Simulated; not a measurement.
Task: Np20+, 73 electrons, occupied as [Xe] 4f14 5d5 (the NIST ground configuration). Calculated with a radial shooting solver on a logarithmic mesh with Libxc functionals: scalar-relativistic Kohn-Sham, LDA (Slater exchange, Perdew-Wang correlation), spin-unpolarised, spherical densities, point nucleus. Some entries of the table are withheld. Estimate them.

| orbital | occ. | eigenvalue (eV) | <r> (bohr) |
|---|---|---|---|
| 1s | 2 | -119580.5 | 0.01342 |
| 2s | 2 | -22808.03 | 0.05636 |
| 2p | 6 | -18944.95 | 0.05270 |
| 3s | 2 | -6100.614 | (1) |
| 3p | 6 | -5031.664 | 0.1500 |
| 3d | 10 | -4123.187 | 0.1364 |
| 4s | 2 | (2) | 0.3140 |
| 4p | 6 | (3) | 0.3384 |
| 4d | 10 | (4) | 0.3501 |
| 4f | 14 | -818.3509 | 0.3431 |
| 5s | 2 | -727.1391 | 0.6326 |
| 5p | 6 | (5) | 0.6983 |
| 5d | 5 | -487.2681 | 0.7741 |
| 6s | 0 | -377.4032 | 1.130 |
| 6p | 0 | -330.3074 | 1.239 |

Result: 
(1) 3s <r> (bohr): 0.1454
(2) 4s eigenvalue (eV): -1877.243
(3) 4p eigenvalue (eV): -1527.184
(4) 4d eigenvalue (eV): -1181.898
(5) 5p eigenvalue (eV): -610.9060

Timing: the run behind this needed 0.2 s (wall time) on one thread (processor not recorded).
